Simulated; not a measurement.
The numbers below are computed, except where a source is named.
Neutral holmium, configuration [Xe] 4f11 6s1 7s1 (not the ground configuration). Code: a radial shooting solver on a logarithmic mesh with Libxc functionals. Model: Dirac Kohn-Sham, PBE, spin-unpolarised, spherical densities, finite nucleus; open shells fill j = l - 1/2 first; Fermi nuclear charge, rms radius 5.2022 fm.

Radial electron density D(r) = 4 pi r^2 rho(r):

r (bohr)  D(r) (e/bohr)
0.001045          5.439
0.001462          9.249
0.002045          15.37
0.002885          25.04
0.004037          38.55
0.005649          55.86
0.007905          74.42
0.01106           88.69
0.01548           92.29
0.02184           85.31
0.03056           82.48
0.04276           99.01
0.05983           118.9
0.08372           107.9
0.1172            90.76
0.1653            105.6
0.2313            87.08
0.3236            49.01
0.4528            56.46
0.6337            44.45
0.8867            20.70
1.241             12.03
1.75              5.576
2.449             1.577
3.427            0.5141
4.796            0.1816
6.711            0.1064
9.391            0.1484
13.25           0.05906
18.54          0.005028

D(r) has 5 maxima, at r = 0.0144, 0.0638, 0.178, 0.487, 9.17 bohr, and minima at 0.0278, 0.116, 0.345, 6.20 bohr, inside which lie 2.01, 11.14, 29.52, 66.03 electrons.

Run time: the run behind this took 0.18 s (wall time) on one thread (processor not recorded).
